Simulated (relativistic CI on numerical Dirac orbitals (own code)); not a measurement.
**Slater and spin-orbit integrals, At²⁸⁺**

Calculated at this level of theory: Dirac-Coulomb-Breit CI, KLI orbitals optimised for each configuration, model QED, unscaled Slater integrals (own radial code, finite nucleus).

Slater integrals F^k, G^k are unscaled and averaged over j, outside the closed core [Ar] 3d10; ζ comes from projecting the Hamiltonian with its Breit term on Σ l·s of the shell.

- 4s²4p⁶4d¹⁰4f¹¹: F^2(4f,4f) = 272030, F^4(4f,4f) = 176390, F^6(4f,4f) = 128680, ζ(4f) = 16252 cm⁻¹; <r>(4f) = 0.3809, <r^2>(4f) = 0.1676 (bohr units).
- 4s²4p⁶4d¹⁰4f¹⁰5s: F^2(4f,4f) = 274650, F^4(4f,4f) = 178210, F^6(4f,4f) = 130050, ζ(4f) = 16597, G^3(4f,5s) = 39923 cm⁻¹; <r>(4f) = 0.3778, <r^2>(4f) = 0.1649, <r>(5s) = 0.6805, <r^2>(5s) = 0.5159 (bohr units).
- 4s²4p⁶4d¹⁰4f⁹5s²: F^2(4f,4f) = 277450, F^4(4f,4f) = 180150, F^6(4f,4f) = 131510, ζ(4f) = 16946 cm⁻¹; <r>(4f) = 0.3746, <r^2>(4f) = 0.162 (bohr units).

Averages of the first 10 configurations, taken without configuration mixing, which lowers the lowest level and can move excited configurations by several eV; other configurations of the list can lie among them:

```tsv
Configuration	Parity	States	Average energy above the lowest level (eV)
4s²4p⁶4d¹⁰4f¹¹	odd	364	16.9
4s²4p⁶4d¹⁰4f¹⁰5s	even	2002	140.4
4s²4p⁶4d¹⁰4f⁹5s²	odd	2002	275.0
4s²4p⁶4d⁹4f¹²	even	910	325.8
4s²4p⁶4d¹⁰4f¹⁰5p	odd	6006	229.4
4s²4p⁶4d⁸4f¹³	odd	630	637.0
4s²4p⁶4d¹⁰4f¹⁰5d	even	10010	341.1
4s²4p⁵4d¹⁰4f¹²	odd	546	622.0
4s²4p⁶4d¹⁰4f¹⁰6s	even	2002	489.0
4s²4p⁴4d¹⁰4f¹³	odd	210	1227.6
```

Cost: the run behind this took 1.4 s of wall time on one thread (processor not recorded).
